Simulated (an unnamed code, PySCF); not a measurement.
Gas-phase reaction R1 → P1 + 0.5 P2, each structure at its B3LYP-D3(BJ)/def2-TZVP stationary point, reached from a drawn start (curvature not checked).
P1, O2Os (SMILES [O]=[Os]=[O]) (charge 0, multiplicity 3, Z-matrix in Å and degrees):
```
Os
O 1 1.6954
O 1 1.6954 2 133.03
```
R1, O3Os (SMILES [O]=[Os](=[O])=[O]) (charge 0, multiplicity 1):
```tsv
atom	x (Å)	y (Å)	z (Å)
Os	0.0000	0.0000	-0.0001
O	1.6957	-0.0098	-0.0101
O	-0.8394	1.4735	-0.0008
O	-0.8563	-1.4636	0.0112
```
P2, O2 (SMILES O=O) (charge 0, multiplicity 3, Z-matrix in Å and degrees):
```
O
O 1 1.2043
```

```tsv
level	reaction energy (eV)	cost
HF/def2-SVP	0.526	-
HF/def2-TZVPP	0.963	-
HF/def2-QZVPP	0.952	-
SVWN5/def2-TZVPP	4.342	×1
PBE/def2-TZVPP	3.775	×1
PBE-D3(BJ)/def2-TZVPP	3.800	×1
BLYP/def2-TZVPP	3.705	×0.9
BLYP-D3(BJ)/def2-TZVPP	3.764	×0.9
BLYP-D4/def2-TZVPP	3.769	×0.9
revPBE/def2-TZVPP	3.600	×1
revPBE-D3(BJ)/def2-TZVPP	3.659	×1
revPBE-D4/def2-TZVPP	3.676	×1
r2SCAN-D3(BJ)/def2-TZVPP	3.574	×2
B97M-V/def2-TZVPP	3.675	×3
B3LYP/def2-TZVPP	3.397	×1
B3LYP-D4/def2-TZVPP	3.445	×1
PBE0-D3(BJ)/def2-TZVPP	3.321	×1
BHLYP/def2-TZVPP	2.793	×1
BHLYP-D3(BJ)/def2-TZVPP	2.836	×1
BHLYP-D4/def2-TZVPP	2.832	×1
CAM-B3LYP/def2-TZVPP	3.308	×1
CAM-B3LYP-D3(BJ)/def2-TZVPP	3.331	×1
CAM-B3LYP-D4/def2-TZVPP	3.333	×1
wB97X-V/def2-TZVPP	3.393	×3
wB97M-V/def2-TZVPP	3.345	×3
B2PLYP/def2-TZVPP	3.767	×2
B2PLYP-D3(BJ)/def2-TZVPP	3.792	×2
MP2/def2-SVP	6.145	-
MP2/def2-TZVPP	6.315	-
MP2/def2-QZVPP	6.351	-
MP2/CBS(def2-TZVPP, def2-QZVPP)	6.385	-
SCS-MP2/def2-SVP	5.983	-
SCS-MP2/def2-TZVPP	6.250	-
SCS-MP2/def2-QZVPP	6.310	-
CCSD/def2-SVP	3.184	-
CCSD/def2-TZVPP	3.504	-
CCSD(T)/def2-SVP	3.714	×2
CCSD(T)/def2-TZVPP	4.059	×10
CCSD(T)/CBS(def2-TZVPP, def2-QZVPP)	4.104	×60*
```

P less R. No zero-point or thermal terms; singlets are restricted closed shells; open shells are unrestricted; no spin–orbit coupling. The spin states of the d-block species are the ones drawn and need not be the lowest.

Correlated levels freeze the cores. CBS(a, b) extrapolates the correlation energy as X⁻³ and adds the Hartree–Fock energy of set b.

Doubts at one or more of the structures used: a spin-contaminated determinant (HF/def2-SVP, HF/def2-TZVPP, HF/def2-QZVPP, MP2/def2-SVP, MP2/def2-TZVPP, MP2/def2-QZVPP, MP2/CBS(def2-TZVPP, def2-QZVPP), SCS-MP2/def2-SVP, SCS-MP2/def2-TZVPP, SCS-MP2/def2-QZVPP, CCSD/def2-SVP, CCSD/def2-TZVPP, CCSD(T)/def2-SVP, CCSD(T)/def2-TZVPP, CCSD(T)/CBS(def2-TZVPP, def2-QZVPP)); T1 above 0.05 (CCSD/def2-SVP, CCSD/def2-TZVPP, CCSD(T)/def2-SVP, CCSD(T)/def2-TZVPP, CCSD(T)/CBS(def2-TZVPP, def2-QZVPP)); a doubt about the state reached (CCSD/def2-SVP, CCSD/def2-TZVPP, CCSD(T)/def2-SVP, CCSD(T)/def2-TZVPP, CCSD(T)/CBS(def2-TZVPP, def2-QZVPP)).

The values were computed with the unnamed code (Gaussian basis) for Hartree–Fock, density functionals and correlated methods; PySCF for the D3/D4 terms. Each number belongs to the level named beside it. Elements past Kr take the def2 small-core potentials, without spin–orbit coupling.

Costs are rough ratios of core time to PBE/def2-TZVPP (about 14 s over the structures, on one shared machine); a dash marks a level with no comparable run of its own. A star marks coupled-cluster runs past 200 virtual orbitals, where the program's memory plan changes under this machine's limit, so their costs aren't comparable with smaller runs.

The unnamed code is a first-principles code.
